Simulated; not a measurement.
Species: Sn II. Configuration: [Kr] 4d10 5s2 5p1.

Calculated with a radial shooting solver on a logarithmic mesh with Libxc functionals: Dirac Kohn-Sham, LDA (Slater exchange, Perdew-Wang correlation), spin-unpolarised, spherical densities, finite nucleus; open shells are shared between the two j in proportion to 2j + 1; Fermi nuclear charge, rms radius 4.6519 fm.

Energy parts (Ry):
| part | energy |
|---|---|
| total | -12346.48201 |
| kinetic | 12996.36530 |
| electron-nucleus | -29951.83878 |
| Hartree | 4928.18981 |
| exchange-correlation | -319.19833 |

Orbitals (lengths in bohr, moments of r in powers of bohr):
| orbital | occ. | eigenvalue (Ry) | <r^4> |
|---|---|---|---|
| 1s1/2 | 2 | -2129.061 | 3.417e-06 |
| 2s1/2 | 2 | -321.8936 | 0.0005932 |
| 2p1/2 | 2 | -300.8945 | 0.0003818 |
| 2p3/2 | 4 | -283.9674 | 0.0004487 |
| 3s1/2 | 2 | -62.55945 | 0.02665 |
| 3p1/2 | 2 | -54.01321 | 0.02582 |
| 3p3/2 | 4 | -50.92289 | 0.02931 |
| 3d3/2 | 4 | -35.75423 | 0.02501 |
| 3d5/2 | 6 | -35.11559 | 0.02603 |
| 4s1/2 | 2 | -10.40798 | 0.8599 |
| 4p1/2 | 2 | -7.56011 | 1.141 |
| 4p3/2 | 4 | -6.99750 | 1.313 |
| 4d3/2 | 4 | -2.53921 | 3.686 |
| 4d5/2 | 6 | -2.46191 | 3.906 |
| 5s1/2 | 2 | -1.33397 | 55.36 |
| 5p1/2 | 0.333333 | -0.80328 | 130.5 |
| 5p3/2 | 0.666667 | -0.75956 | 150.7 |

The highest occupied level is 5p3/2 at -10.334 eV. The density falls to 0.001 e/bohr^3 at r = 4.20 bohr. The electron density at the nucleus is 1.903e+05 e/bohr^3. Summed over all electrons, <r^2> = 45.03 bohr^2, which gives a Langevin (diamagnetic) susceptibility term of -35.7 x 10^-6 cm^3/mol. For comparison, the ionisation energy in NIST's Atomic Spectra Database is 14.633 eV (measured). In exact Kohn-Sham theory the highest level is minus the ionisation energy, but local and semilocal functionals leave it too shallow, through self-interaction and a potential that decays too fast; potentials with the right tail come closer.

Beside tabulated values, note that spin-unpolarised runs miss the spin-polarisation part of the exchange energy of open shells.

The calculation behind this took 0.14 s of wall time on one thread (processor not recorded).
